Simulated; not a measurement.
Reactions of C2H9ClSi2, SMILES `C[SiH](C)[SiH2]Cl`.

Isolated molecules relaxed with PBE0-D4/def2-TZVP; ΔE leaves out vibrations. CCSD(T)/CBS is the MP2 limit (def2-TZVPP, def2-QZVPP) plus CCSD(T) − MP2 in def2-TZVPP, frozen cores. This one scheme is used for every species, atoms too. Functionals use def2-TZVPP. Open shells (•) are unrestricted, without spin–orbit coupling. Spin–orbit coupling would lower the free atoms: a little for C, Cl, Si. Bonds to Br, Ge are less sure, by a few kJ/mol each and by 10 to 20 or more in all where they break to atoms, as the def2 sets lack core-valence functions. Scalar relativity is left out up to krypton. One conformer a species, not always the lowest.

```
                                                                     reaction  CCSD/CBS(def2) (kJ/mol)  PBE-D4 (kJ/mol)  ωB97X-V (kJ/mol)
        `C[SiH](C)[SiH2]Cl` + `[AlH2][Br]` → `Cl[SiH2]Br` + `C[SiH](C)[AlH2]`                       86               82                87
     `C[SiH](C)[SiH2]Cl` + `CS(C)(=O)=O` → `C[SiH2][SiH2]Cl` + `CCS(C)(=O)=O`                       39               40                38
`C[SiH](C)[SiH2]Cl` + `CS[SiH](Cl)Cl` → `Cl[SiH2]S[SiH](Cl)Cl` + `C[SiH](C)C`                     -115             -101              -109
                              `C[SiH](C)[SiH2]Cl` → 2 C• + Cl• + 9 H• + 2 Si•                     4803             4867              4875
                                  `C[SiH](C)[SiH2]Cl` → `C[Si]C` + `[SiH3]Cl`                      228              243               244
          `C[SiH](C)[SiH2]Cl` + `Fc1ccsc1` → `C[SiH](C)[SiH2]F` + `Clc1ccsc1`                      -51              -39               -42
    `C[SiH](C)[SiH2]Cl` + `CC#[C][GeH3]` → `C[SiH](C)[GeH3]` + `CC#C[SiH2]Cl`                      -41              -39               -36
```

Q: Give the CCSD(T)/CBS values in the same order. (Best estimate.)

A: The calculation gave: 86, 39, -115, 4853, 232, -52, -41 kJ/mol.

Largest T1 diagnostic: 0.015, for `CS(C)(=O)=O`.

Wall-clock times of runs on species here (4 to 14 atoms): PBE-D4/def2-TZVPP single point (18 runs), 1.1 to 10 s each on 2 to 4 threads, plus one NVIDIA H100 GPU for 4 of the runs; PBE0-D4/def2-TZVP vibrational analysis (12 runs), 13 s to 8.4 min each on 2 to 4 threads, plus one NVIDIA H100 GPU for one of the runs. They ran on various AMD EPYC, Arm Neoverse and Intel Xeon processors (where recorded). Some hosts and some GPUs were shared with other jobs. The program was a development build.
